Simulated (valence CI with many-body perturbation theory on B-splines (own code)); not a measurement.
**Missing levels of Fm60+**

Computed by configuration interaction combined with many-body perturbation theory (CI+MBPT): four valence electrons over a frozen Dirac-Fock core [Kr], radial functions for each j: 7 s, 7 p, 8 d, 6 f, 4 g, 1 h, with the one-electron correlation potential Σ1 (screened to all orders), the two-electron term Σ2, the three-electron term Σ3, Breit, model QED; selected single and double excitations, second order for the rest, scaled by the run's own slope (own B-spline code, finite nucleus).

No measured spectrum was set against this ion. As an estimate, large intervals hold to a few tenths of a per cent, small ones and those within an open d or f shell to about a per cent. Excitations out of the core, of the other parity, are not computed and may begin above about 210 eV (a cautious bound); beyond it only levels of the ground parity were kept, without lifetimes.

```
                    Level  E (cm⁻¹)
            (4d3/2^4) J=0         0
      (4d3/2^3 4d5/2) J=1         ?
      (4d3/2^3 4d5/2) J=4    737150
      (4d3/2^3 4d5/2) J=2         ?
      (4d3/2^3 4d5/2) J=3    768580
(4d3/2^2 4d5/2^2) J=2 [a]   1391600
(4d3/2^2 4d5/2^2) J=0 [a]   1395100
(4d3/2^2 4d5/2^2) J=4 [a]   1412400
(4d3/2^2 4d5/2^2) J=3 [a]   1419400
    (4d3/2^2 4d5/2^2) J=5         ?
    (4d3/2^2 4d5/2^2) J=6   1456100
    (4d3/2^2 4d5/2^2) J=1         ?
(4d3/2^2 4d5/2^2) J=3 [b]         ?
(4d3/2^2 4d5/2^2) J=4 [b]   1483000
(4d3/2^2 4d5/2^2) J=2 [b]         ?
(4d3/2^2 4d5/2^2) J=2 [c]   1550100
(4d3/2^2 4d5/2^2) J=4 [c]   1574000
(4d3/2^2 4d5/2^2) J=2 [d]   1638700
(4d3/2^2 4d5/2^2) J=0 [b]   1724100
  (4d3/2 4d5/2^3) J=4 [a]   2131000
```

Levels are named by their leading jj configuration (3d3/2^4 stands for four electrons in 3d with j = 3/2), which in mixed levels can hold well under half, so a name can repeat and another be missing. Letters in brackets count levels of one name in rising energy.

Question: The levels stand in rising order. What does the calculation give for the missing energies?

Answer: (4d3/2^3 4d5/2) J=1 676080; (4d3/2^3 4d5/2) J=2 754920; (4d3/2^2 4d5/2^2) J=5 1438800; (4d3/2^2 4d5/2^2) J=1 1464000; (4d3/2^2 4d5/2^2) J=3 [b] 1474500; (4d3/2^2 4d5/2^2) J=2 [b] 1489900.

Cost: the calculation behind this took 69 s on one thread of Intel Xeon at 2.3 GHz. The host was shared with other jobs, which can slow a run.
